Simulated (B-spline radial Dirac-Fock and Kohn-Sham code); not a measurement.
## X-ray lines that fill the M3 vacancy in Es³⁺

System: einsteinium as Es³⁺, configuration [Rn] 5f10, inside a Watson sphere of charge -3 and radius 1.6 Å (a model of the Madelung potential; inside it an electron's potential energy is raised by 27.0 eV).

Method: a relativistic independent-particle model: LDA orbitals of the hole state, radiative multipoles to third order, Auger rates from the Coulomb interaction with a continuum orbital, Dirac-Fock energies. Computed with a radial atomic solver.

```tsv
line	multipole	energy (eV)	rate (s⁻¹)	share (%)
M3-M4	E1	650.3	2.85e+11	0.0859
M3-M5	E1	898.7	7.29e+12	2.20
M3-N1	E1	3380.7	5.26e+13	15.9
M3-N2	E2	3575.9	1.95e+11	0.0589
M3-N3	E2	3929.4	1.67e+11	0.0504
M3-N4	E1	4236.2	2.41e+13	7.27
Mγ	E1	4299.4	1.77e+14	53.4
M3-N6	E2	4705.2	5.12e+11	0.155
M3-N7	E2	4722.1	3.05e+12	0.921
M3-O1	E1	4830.7	1.40e+13	4.23
M3-O4	E1	5123.0	5.72e+12	1.73
M3-O5	E1	5136.4	4.31e+13	13.0
M3-P1	E1	5210.6	2.90e+12	0.875
M3-O7	E2	5269.3	2.01e+11	0.0606
```

The listed lines hold 100.0 % of the radiative rate. The radiative width is 0.218 eV in the length form and 0.217 eV in the velocity form; the two differ because the transition energies are not eigenvalue differences of the potential that gave the orbitals.
